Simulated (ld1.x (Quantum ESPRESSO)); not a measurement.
Which change was made? (Lr, TM semilocal)

ld1.x (Quantum ESPRESSO) 7.5 input, shortened:

```
&input
   title='Lr', zed=103., rel=1, dft='PBESOL', iswitch=3,
   config='[Rn] 5f14 6d1 7s1.5 7p0.5'
 /
 &inputp
   pseudotype=1, tm=.true., lloc=0,
   nlcc=.true., new_core_ps=.true., rcore=1.65
 /
3
7P  2  1   0.50   0.00  3.20  3.20  0.0
6D  3  2   1.00   0.00  2.35  2.35  0.0
7S  1  0   1.50   0.00  2.80  2.80  0.0
 &test
   configts(1)='6d1 7s1.5 7p0.5'
 /
```

Cutoffs, loose and tight: the cutoffs (Ry, on a coarse ladder) from which the occupation-weighted sum of valence levels, in a spherical-Bessel basis at the reference potential, stays within 10 and 1 mRy of its value at 400 Ry. They do not see the model core or the augmentation charge, which bear on the density cutoff. Test errors are all-electron minus pseudo excitation energies from the reference, over the configurations 6d1 7s2 7p0; 6d1 7s1 7p0; 6d1 7s0 7p0; 6d1 7s0 7p2; 6d2 7s0 7p0; 6d1.5 7s1.5 7p0; 6d2 7s1 7p0; variants that change the core or the reference have their own tests.

The base gives: outcome: generated; cutoff, loose: 12 Ry; cutoff, tight: 18 Ry; bound ghosts: none; largest test error (meV): -74.

(1) After one change the result is: outcome: generated; cutoff, loose: 15 Ry; cutoff, tight: 35 Ry; bound ghosts: none; largest test error (meV): -74. Which change was it?
A. wave 7s (bound): rc 2.80 bohr becomes 7s (bound): rc 3.88 bohr
B. wave 7s (bound): rc 2.80 bohr becomes 7s (bound): rc 4.24 bohr
C. wave 7s (bound): rc 2.80 bohr becomes 7s (bound): rc 2.20 bohr

## Answers

(1) C. The others give: wave 7s (bound): rc 2.80 bohr becomes 7s (bound): rc 3.88 bohr → outcome: generated; cutoff, loose: 12 Ry; cutoff, tight: 18 Ry; bound ghosts: none; largest test error (meV): -116 | wave 7s (bound): rc 2.80 bohr becomes 7s (bound): rc 4.24 bohr → outcome: generated; cutoff, loose: 12 Ry; cutoff, tight: 18 Ry; bound ghosts: none; largest test error (meV): -151.

Time and hardware: 4 timed runs behind this took 1.7 s of wall time each, on one thread (processor not recorded).
